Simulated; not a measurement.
Isoelectronic series with 83 electrons, each ion in its NIST ground configuration. Method: scalar-relativistic Kohn-Sham, PBE, spin-polarised, spherical densities, finite nucleus; open shells are filled with parallel spins first (spin-orbit coupling, left out, can overturn this in heavy ions); Fermi nuclear charge, rms radius of each element as measured or else 0.836 A^(1/3) + 0.57 fm; computed with a radial shooting solver on a logarithmic mesh with Libxc functionals. Total energies (hartree) and orbital eigenvalues (eV):

\begin{tabular}{lrrrrr}
ion & configuration & E (hartree) & 6p up & 6s down & 6s up \\ \hline
Bi & [Hg] 6p3 & -21524.3191 & -5.1805 & -13.3981 & -14.9530 \\
Po+ & [Hg] 6p3 & -22185.1618 & -13.7745 & -23.8041 & -25.6500 \\
At2+ & [Hg] 6p3 & -22858.9295 & -24.0170 & -35.9560 & -38.0370 \\
Rn3+ & [Hg] 6p3 & -23545.1824 & -35.6392 & -49.5651 & -51.8494 \\
Fr4+ & [Hg] 6p3 & -24244.8072 & -48.5023 & -64.4949 & -66.9619 \\
Ra5+ & [Hg] 6p3 & -24957.5423 & -62.5206 & -80.6620 & -83.2973 \\
Ac6+ & [Hg] 6p3 & -25683.8477 & -77.6361 & -98.0153 & -100.8079 \\
Th7+ & [Hg] 6p3 & -26423.0735 & -93.8072 & -116.5141 & -119.4555 \\
Pa8+ & [Hg] 6p3 & -27176.6765 & -111.0016 & -136.1409 & -139.2239 \\
U9+ & [Hg] 6p3 & -27943.1180 & -129.1959 & -156.8665 & -160.0856 \\
Np10+ & [Hg] 5f1 6p2 & -28724.4909 & -146.2919 & -176.5169 & -179.6456 \\
Pu11+ & [Hg] 5f1 6p2 & -29519.1963 & -166.2468 & -199.2510 & -202.4731 \\
Am12+ & [Hg] 5f1 6p2 & -30329.0075 & -187.1636 & -223.0809 & -226.3933 \\
Cm13+ & [Hg] 5f1 6p2 & -31154.0941 & -209.0300 & -248.0018 & -251.4020 \\
\end{tabular}

Time and hardware: 14 timed runs behind this needed 0.3 to 0.37 s of wall time each (median 0.32 s), on one thread (processor not recorded).
